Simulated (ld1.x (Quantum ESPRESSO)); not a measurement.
## Co ultrasoft: all-electron and pseudo phase curves

ld1.x (Quantum ESPRESSO) 7.5 input, shortened:

```
&input
   title='Co', zed=27., rel=1, dft='PBE', iswitch=3,
   config='[Ar] 3d7 4s2 4p0'
 /
 &inputp
   pseudotype=3, tm=.true., lloc=-1, rcloc=0.98,
   nlcc=.true., new_core_ps=.true., rcore=0.35,
   which_augfun='PSQ', rmatch_augfun_nc=.true.
 /
6
3S  1  0   2.00   0.00  1.38  1.50  0.0
4S  2  0   2.00   0.00  1.38  1.50  0.0
3P  2  1   6.00   0.00  1.50  1.58  0.0
4P  3  1   0.00   0.00  1.50  1.58  0.0
3D  3  2   7.00   0.00  0.78  0.98  0.0
3D  3  2   0.00  -0.15  0.78  0.98  0.0
 &test
   configts(1)='3s2 3p6 3d7 4s2 4p0'
 /
```

The phase is arctan(r·u′/u) with u = r·R(r), unwrapped; energies in Ry, scanned from -10 to 5 Ry. A pole is an energy at which the radial function vanishes at the test radius. The pseudo phase is shifted by a multiple of π to meet the all-electron one at the reference energy, and phase errors are pseudo minus all-electron; the curves can meet again beyond the range given. Levels narrower than the energy grid can be missing from the lists of poles.

**Question.** For each channel, where are the poles, and over which energies does the pseudopotential scatter like the atom?

**Answer.**

```
channel  radius (bohr)  reference energy (Ry)  poles, all-electron  poles, pseudo  unbroken range about the reference energy with phases within 0.05 rad  phase error 1 Ry above the reference energy (rad)
      s           1.75                  -0.40                -7.37          -7.37                                                        the whole range                                             -0.001
      p           1.75                  -0.09                -4.57   -4.53, -2.91                                                            -2.0 to 1.0                                             -0.039
      d           1.75                  -0.60                 0.03           0.03                                                        the whole range                                             -0.000
```

The ghost test of this file was not conclusive. Its overlap operator is not positive definite in a basis up to 400 Ry (lowest eigenvalue s -0.03, p -1.92), so the file is unfit for use: the generalised eigenproblem breaks down once the basis is large enough, and its test numbers describe a broken file.

Phases in the p channel:

| E (Ry) | all-electron | pseudo |
| --- | --- | --- |
| -10.00 | 1.373 | 4.525 |
| -9.52 | 1.367 | 4.520 |
| -9.04 | 1.359 | 4.513 |
| -8.56 | 1.350 | 4.506 |
| -8.08 | 1.340 | 4.498 |
| -7.60 | 1.327 | 4.488 |
| -7.12 | 1.310 | 4.474 |
| -6.64 | 1.287 | 4.455 |
| -6.16 | 1.249 | 4.424 |
| -5.68 | 1.166 | 4.355 |
| -5.20 | 0.739 | 3.993 |
| -4.72 | -1.451 | 1.695 |
| -4.24 | -1.680 | 1.493 |
| -3.76 | -1.749 | 1.454 |
| -3.28 | -1.790 | 1.498 |
| -2.80 | -1.822 | -2.275 |
| -2.32 | -1.853 | -1.934 |
| -1.84 | -1.885 | -1.922 |
| -1.36 | -1.921 | -1.940 |
| -0.88 | -1.965 | -1.973 |
| -0.40 | -2.020 | -2.022 |
| 0.08 | -2.093 | -2.094 |
| 0.56 | -2.196 | -2.208 |
| 1.04 | -2.347 | -2.404 |
| 1.52 | -2.582 | -2.779 |
| 2.00 | -2.943 | -3.405 |
| 2.48 | -3.399 | -3.976 |
| 2.96 | -3.803 | -4.293 |
| 3.44 | -4.078 | -4.464 |
| 3.92 | -4.253 | -4.567 |
| 4.40 | -4.369 | -4.637 |
| 4.88 | -4.450 | -4.688 |

The run behind this took 0.94 s on one thread (processor not recorded).
